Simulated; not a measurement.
Values are calculated unless marked as measured or tabulated.
Problem. The protactinium ion Pa9+ is in [Hg] 6p2. Code: a radial shooting solver on a logarithmic mesh with Libxc functionals. Model: scalar-relativistic Kohn-Sham, PBE, spin-polarised, spherical densities, finite nucleus; Fermi nuclear charge, rms radius of each element as measured or else 0.836 A^(1/3) + 0.57 fm. Open shells are filled with parallel spins first. One electron is removed from 5p, 6s, 6p, 5d in turn, with full relaxation. Which removal costs least, and what does each cost?

Solution. 6p 131.19 eV; 6s 158.91 eV; 5d 221.36 eV; 5p 328.08 eV. The 6p electron leaves first.

Timing: 5 timed runs behind this needed 0.28 s of wall time each, on one thread (processor not recorded).
